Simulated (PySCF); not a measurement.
Here is a job for PySCF.
```python
from pyscf import gto, scf, mcscf
import numpy

mol = gto.M(
    atom='''
O    -0.649726   -1.251538   -0.217753
S    -0.010213   -0.001428    0.281344
O    -0.749017    1.196340   -0.208932
O     1.990922    0.081847   -0.302943
''',
    basis='6-31g*',
    charge=0,
    spin=2,
    verbose=4,
)

mf = scf.ROHF(mol)
mf.kernel()
mc = mcscf.CASSCF(mf, 6, 6)
mc.fix_spin_(ss=2.0)
mc.kernel()
occ = numpy.linalg.eigvalsh(mc.fcisolver.make_rdm1(mc.ci, mc.ncas, mc.nelecas))[::-1]
ss = mc.fcisolver.spin_square(mc.ci, mc.ncas, mc.nelecas)[0]
print('natural occupations', occ.round(4), ' <S^2>', round(ss, 4))
```

Q: What does this run give for the number of basis functions, natural occupations of the active orbitals, total energy?

A: 
The number of basis functions comes out as 60, the natural occupations of the active orbitals is 1.97, 1.93, 1.00, 1.00, 0.07, 0.03 and the total energy is -621.9618 Eh.

The energy and occupations belong to the triplet CASSCF solution reached from the ROHF orbitals, which isn't shown to be the lowest. The molecule is sulfur trioxide with one S–O bond stretched, not its equilibrium structure.
